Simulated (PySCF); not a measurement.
Species: MoCp(NO)2F, C5H5FMoN2O2 (singlet state).
Bonds: Mo1–C2, Mo1–C3, Mo1–C4, Mo1–C5, Mo1–C6, Mo1–N12, Mo1–N14, Mo1–F16, C2–C3, C2–C6, C3–C4, C4–C5, C5–C6, N12–O13, N14–O15. Hydrogens: H7 on C2; H8 on C3; H9 on C4; H10 on C5; H11 on C6.

Method: PBE0-D3(BJ)/def2-SVP geometry optimisation, gas phase, def2 core potentials past Kr (PySCF 2.14.0).

Task: List the bond lengths, angles and torsions at this level.

Result: 
```
                  bond  length (pm)
        Mo1–C2, Mo1–C5        238.1
        Mo1–C3, Mo1–C4        232.0
                Mo1–C6        241.9
      Mo1–N12, Mo1–N14        180.7
               Mo1–F16        192.7
          C2–C3, C4–C5        143.1
   C2–C6, C3–C4, C5–C6        141.6
C2–H7 and 4 like bonds        108.9
      N12–O13, N14–O15        116.5
```

Bonds in one row agree within 1 pm and their mean is given. A selection of angles:
```
      angle  degrees
  C2–Mo1–C3     35.4
  C2–Mo1–C4     58.7
  C2–Mo1–C5     57.8
  C2–Mo1–C6     34.3
 C2–Mo1–N12    147.9
 C2–Mo1–N14     98.9
 C2–Mo1–F16    101.9
 C3–Mo1–N12    115.0
 C3–Mo1–N14     89.7
 C3–Mo1–F16    137.2
 C6–Mo1–N12    132.8
 C6–Mo1–N14    132.1
 C6–Mo1–F16     84.1
N12–Mo1–N14     91.1
N12–Mo1–F16    104.9
  Mo1–C2–C3     70.0
  Mo1–C2–C6     74.4
   C3–C2–C6    107.6
  Mo1–C3–C2     74.6
  Mo1–C3–C4     72.3
   C2–C6–C5    108.8
Mo1–N12–O13    166.2
```

Torsions: C2–Mo1–C4–C3 -38° (synclinal); C2–Mo1–C5–C4 -80° (synclinal).

The 5 C–Mo bonds span 2.320 Å (Mo1–C3) to 2.419 Å (Mo1–C6), a spread of 0.099 Å. Mo1 (molybdenum bonded to 5 C, F and 2 N) has angles from 34.3° to 148.2°.

Point group: Cs (every atom within 0.08 Å of its image). PBE0-D3(BJ)/def2-SVP frequencies: not computed here.

Cost: the PBE0-D3(BJ)/def2-SVP geometry optimisation behind this (16 atoms in its input) took 3.7 min (wall time) on one thread of Intel Xeon 6975P-C, with a peak memory of 0.95 GiB. The host was shared with other jobs, which can slow a run.
